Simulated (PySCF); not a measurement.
# Oscillator strengths, rates and cross-sections

Species: C3H14OSi3.
Numbering: `[CH3:1][CH2:2][CH2:3][SiH2:4][O:5][SiH2:6][SiH3:7]` (hydrogens: H8, H9, H10 on C1; H11, H12 on C2; H13, H14 on C3; H15, H16 on Si4; H17, H18 on Si6; H19, H20, H21 on Si7)

Method used: TDDFT B3LYP/def2-SVPD, vertical, gas phase, core orbitals frozen in the response in PySCF. Isolated species at its PBE0-D3(BJ)/def2-SVP geometry (one conformer only). Torsions of this conformer, `[CH3:1][CH2:2][CH2:3][SiH2:4][O:5][SiH2:6][SiH3:7]`: C1–C2–C3–Si4 62°, C2–C3–Si4–O5 168°, C3–Si4–O5–Si6 0°, Si4–O5–Si6–Si7 -51°.

For one non-degenerate pair of states in vacuum, A = 0.6670 f ν̃² s⁻¹ with ν̃ in cm⁻¹, τ = 1/A, |μ|² = 3f / (2ΔE) in atomic units, and the integrated cross-section is ∫σ dE = 109.76 f Mb·eV.

These lifetimes count emission to the ground state at the vertical energy alone; relaxation of the geometry and all other decay channels are left out.

Energies and rates of the computed singlets with f of 0.002 or more:

| state | λ (nm) | A (s⁻¹) |
| --- | --- | --- |
| S1 | 205.3 | 1.85×10⁷ |
| S3 | 180.9 | 2.01×10⁷ |
| S4 | 178.4 | 4.33×10⁷ |
| S5 | 174.9 | 4.03×10⁷ |
| S6 | 173.9 | 2.13×10⁸ |
| S7 | 170.7 | 3.81×10⁸ |
| S8 | 168.8 | 2.61×10⁷ |
| S9 | 165.9 | 1.41×10⁷ |
| S10 | 164.4 | 1.75×10⁷ |

**Question.** Go back from the rates to the oscillator strengths and transition dipoles.

**Answer.** f = A / (0.6670 ν̃²), and |μ| follows from f:

```csv
state,f,|μ| (D),τ,"main configurations (H = HOMO, L = LUMO)"
S1,0.012,0.71,54 ns,H→L (98%)
S3,0.0098,0.62,50 ns,H→L+1 (92%)
S4,0.021,0.89,23 ns,"H→L+2 (85%), H→L+3 (8%)"
S5,0.019,0.83,25 ns,"H-2→L (53%), H→L+4 (21%), H→L+3 (12%)"
S6,0.097,1.89,4.7 ns,"H→L+3 (50%), H-2→L (28%)"
S7,0.166,2.46,2.6 ns,"H→L+4 (57%), H→L+3 (22%)"
S8,0.011,0.63,38 ns,H-1→L+1 (82%)
S9,0.0058,0.45,71 ns,H→L+5 (76%)
S10,0.0071,0.50,57 ns,H-1→L+2 (81%)
```

**Question.** What is the integrated cross-section of all computed states together?

**Answer.** Σf = 0.349 over S1 to S10, so 109.76 × Σf ≈ 38.3 Mb·eV.

**Question.** Suppose S1 emitted 0.3 eV lower with the same transition dipole. How would A change?

**Answer.** At fixed |μ|, A goes as the cube of the energy: (5.74/6.04)³ = 0.86, which makes τ about 63 ns.

**Question.** By what factor does the largest A in the list exceed the smallest?

**Answer.** S7 has 27 times the rate of S9.

All these states lie below the vertical ionisation energy of 9.33 eV (ΔSCF).

Hardware: one thread of an Arm Neoverse V1, shared host. Cost: 6.6 min wall (with the writing of density and orbital grids), 1.1 GiB resident at most.
